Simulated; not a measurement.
Results at the PBE0-D4/def2-TZVP geometry: HOMO energy (PBE/def2-TZVPP) -6.39 eV; LUMO energy (PBE0/def2-TZVPP) 0.23 eV; HOMO energy (PBE0/def2-TZVPP) -8.01 eV.

Each molecule was computed in one conformer, which needn't be the lowest.

Question: Which molecule gave them?
A. `O=S1(=O)CC1`
B. `FC(F)(Cl)C(F)(F)Cl`
C. `CCOC(=O)CCCCl`
D. `C/C=C/C`

Answer: C. The others give `FC(F)(Cl)C(F)(F)Cl`: -8.25, -0.60, -9.76; `O=S1(=O)CC1`: -6.71, 0.60, -8.10; `C/C=C/C`: -5.79, 0.74, -6.90.

Wall times of runs on species here: PBE0-D4/def2-TZVP vibrational analysis (3 runs), 30 to 91 s each. They ran on 2 to 4 threads of AMD EPYC 7R13 or Arm Neoverse V1, plus one NVIDIA H100 GPU for 2 of the runs. Shared hosts and GPUs; development build.
